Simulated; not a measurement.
mer-MoBr3(py)3 (C15H15Br3MoN3) was relaxed with r2SCAN-D4 (def2-SVP) in these states: charge +1 triplet, charge -1 triplet, neutral quartet. The geometries follow in no particular order.

In the def2 sets Mo takes a core potential; there is no spin–orbit coupling. Single mean-field runs in def2-SVP are fitted with def2-universal-jkfit.

A:

```xyz
37

Mo   -1.0366   -0.3398    0.0976
Br   -1.0412   -0.8087   -2.4713
Br   -0.8800    0.1794    2.6521
Br   -3.5131   -1.1513    0.3320
N     0.9634    0.3155   -0.0918
C     1.4092    1.4648    0.5123
C     2.7147    1.9180    0.4078
C     3.6552    1.1979   -0.3475
C     3.2053    0.0219   -0.9706
C     1.8882   -0.3846   -0.8259
H     0.6667    1.9994    1.1085
H     2.9900    2.8443    0.9208
H     4.6900    1.5371   -0.4459
H     3.8797   -0.5932   -1.5739
H     1.5132   -1.2856   -1.3159
N    -1.6999    1.6762   -0.2696
C    -1.1648    2.4325   -1.2631
C    -1.5477    3.7483   -1.4959
C    -2.5125    4.3429   -0.6733
C    -3.0587    3.5663    0.3572
C    -2.6391    2.2528    0.5274
H    -0.4216    1.9298   -1.8877
H    -1.0829    4.2989   -2.3186
H    -2.8297    5.3781   -0.8307
H    -3.8209    3.9693    1.0298
H    -3.0518    1.6075    1.3061
N    -0.3160   -2.3369    0.4600
C     0.7190   -2.5783    1.3060
C     1.2268   -3.8530    1.5286
C     0.6726   -4.9456    0.8502
C    -0.3891   -4.6964   -0.0296
C    -0.8559   -3.3985   -0.1969
H     1.1181   -1.7011    1.8221
H     2.0565   -3.9790    2.2297
H     1.0549   -5.9593    1.0028
H    -0.8697   -5.5068   -0.5844
H    -1.6925   -3.1629   -0.8585
```

B:

Cartesian coordinates in Å:
```
Mo -0.622 -0.875 0.270
Br -0.925 0.228 2.584
Br -0.162 -1.757 -2.112
Br -2.048 -2.879 0.886
N 0.625 0.880 -0.269
C 1.799 0.722 -0.919
C 2.613 1.797 -1.264
C 2.198 3.093 -0.947
C 0.979 3.259 -0.284
C 0.229 2.133 0.045
H 2.063 -0.306 -1.182
H 3.556 1.611 -1.783
H 2.813 3.958 -1.212
H 0.608 4.249 -0.011
H -0.710 2.211 0.599
N 1.189 -1.895 0.978
C 2.085 -1.270 1.770
C 3.246 -1.893 2.220
C 3.490 -3.218 1.849
C 2.557 -3.867 1.038
C 1.422 -3.177 0.621
H 1.833 -0.246 2.061
H 3.938 -1.342 2.860
H 4.390 -3.737 2.191
H 2.696 -4.904 0.726
H 0.662 -3.639 -0.014
N -2.389 0.207 -0.459
C -2.379 0.854 -1.644
C -3.484 1.554 -2.120
C -4.650 1.582 -1.352
C -4.663 0.905 -0.131
C -3.517 0.232 0.284
H -1.455 0.774 -2.223
H -3.424 2.059 -3.087
H -5.537 2.118 -1.703
H -5.551 0.890 0.504
H -3.475 -0.313 1.230
```

C:

```xyz
37

Mo   -0.0407   -1.1216    0.2032
Br    1.9212   -0.6072    1.6363
Br   -1.9794   -1.0052   -1.3445
Br   -0.1281   -3.5164    0.6372
N     0.0412    1.1283   -0.2042
C     0.0484    1.6021   -1.4685
C     0.1079    2.9622   -1.7561
C     0.1413    3.8772   -0.7019
C     0.1237    3.3893    0.6062
C     0.0835    2.0141    0.8139
H    -0.0116    0.8610   -2.2689
H     0.1179    3.2898   -2.7980
H     0.1805    4.9525   -0.8966
H     0.1501    4.0608    1.4672
H     0.1014    1.5980    1.8238
N     1.2863   -1.4442   -1.5326
C     2.4008   -0.7016   -1.7221
C     3.2436   -0.8846   -2.8133
C     2.9378   -1.8754   -3.7485
C     1.7891   -2.6446   -3.5539
C     0.9892   -2.4006   -2.4426
H     2.6208    0.0506   -0.9612
H     4.1323   -0.2578   -2.9145
H     3.5852   -2.0469   -4.6128
H     1.5044   -3.4338   -4.2531
H     0.0826   -2.9815   -2.2624
N    -1.3650   -0.7211    1.9249
C    -2.4223    0.1168    1.8276
C    -3.2623    0.3872    2.9026
C    -3.0150   -0.2317    4.1296
C    -1.9254   -1.0986    4.2320
C    -1.1242   -1.3161    3.1161
H    -2.5984    0.5680    0.8485
H    -4.1037    1.0702    2.7662
H    -3.6621   -0.0437    4.9908
H    -1.6881   -1.6105    5.1671
H    -0.2629   -1.9851    3.1628
```

Judge from the bond lengths which geometry belongs to which state (an estimate).

A is the charge -1 triplet (Mo1–Br4 2.617 Å, Mo1–N5 2.113 Å, Mo1–Br3 2.611 Å); B is the neutral quartet (Mo1–Br4 2.535 Å, Mo1–N5 2.219 Å, Mo1–Br3 2.581 Å); C is the charge +1 triplet (Mo1–Br4 2.435 Å, Mo1–N5 2.288 Å, Mo1–Br3 2.483 Å).

At r2SCAN-D4/def2-SVP the relaxed charge -1 triplet is spin-contaminated (final ⟨S²⟩ up to 2.26, 2.00 for a pure state). At r2SCAN-D4/def2-SVP the highest occupied level of the relaxed charge -1 triplet lies above zero (up to 0.12 eV). By energy differences its removal costs 1.74 eV (each at its own geometry, to the charge 0 quartet, at PBE-D4/def2-TZVP). The name describes the quartet; other states may take another shape.

Cost: 3 timed runs behind this (r2SCAN-D4/def2-SVP relaxation; inputs of 37 atoms) needed 61 to 88 s of wall time each, on one NVIDIA H100 GPU, with 2 threads of AMD EPYC 7R13. Launch command: `dft run in.yaml --threads 2 --pin off --events-out ev --progress --plain --max-ram 32768MiB --backend cuda --devices 0, --max-vram 18GiB`. The hosts and some GPUs were shared, so the times are rough. The program was a development build.
